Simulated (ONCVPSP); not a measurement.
**Pseudopotential generation for molybdenum (Mo): ONCV, PBE, scalar-relativistic.**

The input file (ONCVPSP 4.0.1):

```
# ATOM AND REFERENCE CONFIGURATION
# atsym  z   nc   nv     iexc    psfile
  Mo 42.00    6    4        4      upf
#
#   n    l    f
    1    0    2.00
    2    0    2.00
    2    1    6.00
    3    0    2.00
    3    1    6.00
    3    2   10.00
    4    0    2.00
    4    1    6.00
    4    2    5.00
    5    0    1.00
#
# PSEUDOPOTENTIAL AND OPTIMIZATION
# lmax
    2
#
#   l,   rc,      ep,       ncon, nbas, qcut
    0    1.90    0.00    4    7    7.20
    1    1.60    0.00    3    8    8.20
    2    1.85    0.00    4    9    8.90
#
# LOCAL POTENTIAL
# lloc, lpopt,  rc(5),   dvloc0
    2    5    1.85    0.00
#
# VANDERBILT-KLEINMAN-BYLANDER PROJECTORs
# l, nproj, debl
    0    2    1.50
    1    3    3.10
    2    0    0.50
#
# MODEL CORE CHARGE
# icmod, fcfact, rcfact
    3    2.75    1.45
#
# LOG DERIVATIVE ANALYSIS
# epsh1, epsh2, depsh
   -4.00    5.00    0.02
#
# OUTPUT GRID
# rlmax, drl
    6.00    0.01
#
# TEST CONFIGURATIONS
# ncnf
    4
# nvcnf
#   n    l    f
    4
    4    0    2.00
    4    1    6.00
    4    2    5.00
    5    0    0.00
#
    4
    4    0    2.00
    4    1    6.00
    4    2    4.00
    5    0    0.00
#
    4
    4    0    2.00
    4    1    6.00
    4    2    3.00
    5    0    0.00
#
    4
    4    0    2.00
    4    1    6.00
    4    2    5.00
    5    0    0.50
#
```

Command:

```bash
oncvpsp.x < Mo.dat > Mo.out
```

The program printed (shortened: citation, most of the input echo, consistency checks and plot data are left out):

```
ONCVPSP  (Optimized Norm-Conservinng Vanderbilt PSeudopotential)
scalar-relativistic version 4.0.1

test_data: rc < rc(lloc) for l = 1.  Not allowed.
ERROR: test_data found   1 ERROR; stopping
```

The run stopped because the input breaks a rule of the program: no channel may have a smaller radius than the local channel.

The run took about 0.01 s on one core of a shared server CPU.
